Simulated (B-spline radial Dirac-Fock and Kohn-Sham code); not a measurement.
# Hs⁶⁺: non-radiative channels of the 3p3/2 vacancy

System: hassium as Hs⁶⁺, configuration 1s2 2s2 2p6 3s2 3p6 3d10 4s2 4p6 4d10 4f14 5s2 5p6 5d10 5f14 6s2 6p6 6d2 (predicted ground configuration).

Input of the calculation (task.json; shells as n, l, electrons):

```json
{"items": [{
  "Z": 108,
  "q": 6,
  "cfg": [[1, 0, 2], [2, 0, 2], [2, 1, 6], [3, 0, 2], [3, 1, 6], [3, 2, 10], [4, 0, 2], [4, 1, 6], [4, 2, 10], [4, 3, 14], [5, 0, 2], [5, 1, 6], [5, 2, 10], [5, 3, 14], [6, 0, 2], [6, 1, 6], [6, 2, 2]],
  "A": 269,
  "rrms": 5.9666,
  "do": ["binding", "quiet", "decay"],
  "holes": ["K", "L1", "L2", "L3", "M1", "M2", "M3", "M4", "M5", "N1", "N2", "N3", "N4", "N5", "N6", "N7"]
}]}
```

Run with: `python xray_run.py task.json out`

These are calculated numbers from a radial B-spline solver; the model is independent-particle radiative and Coulomb Auger rates from relativistic LDA hole-state orbitals, with Dirac-Fock energies. Kinetic energies are configuration averages from the vacuum level; the two-hole energies are estimated from single-hole states.

| transition | kinetic energy (eV) | width (meV) | share (%) |
| --- | --- | --- | --- |
| M3-M5N6 | 107.7 | 3500 | 25.0 |
| M3-M5N7 | 139.4 | 4110 | 29.4 |
| M3-M4O3 | 233.9 | 165 | 1.2 |
| M3-M5O1 | 337.0 | 400 | 2.9 |
| M3-M5O2 | 440.3 | 462 | 3.3 |
| M3-M5O3 | 606.7 | 358 | 2.6 |
| M3-M5O4 | 759.0 | 125 | 0.9 |
| M3-M5O5 | 784.1 | 199 | 1.4 |
| M3-M5P1 | 906.4 | 87.9 | 0.6 |
| M3-M5P2 | 945.1 | 90.6 | 0.6 |
| M3-M5O6 | 965.0 | 295 | 2.1 |
| M3-M5O7 | 970.1 | 333 | 2.4 |
| M3-N1N3 | 2136.6 | 102 | 0.7 |
| M3-N2N3 | 2365.5 | 137 | 1.0 |
| M3-N3N3 | 2962.6 | 156 | 1.1 |
| M3-N1N7 | 3095.4 | 119 | 0.9 |
| M3-N3N4 | 3324.3 | 240 | 1.7 |
| M3-N2N7 | 3328.7 | 85.8 | 0.6 |
| M3-N3N5 | 3428.4 | 303 | 2.2 |
| M3-N3N6 | 3899.5 | 243 | 1.7 |
| M3-N3N7 | 3929.1 | 274 | 2.0 |
| M3-N4N7 | 4288.8 | 81.2 | 0.6 |
| M3-N6N7 | 4863.8 | 298 | 2.1 |
| M3-N7N7 | 4893.8 | 119 | 0.8 |

Coster-Kronig rates are the weakest part of this model and often come out 1.5 to 2.5 times too large. The listed channels hold 88 % of the non-radiative rate. Summed by principal shells, of 14.0 eV in all: MMN 54.5 %, MMO 18.2 %, MNN 18.0 %, MNO 6.0 %, MMP 2.2 %, MNP 0.6 %.
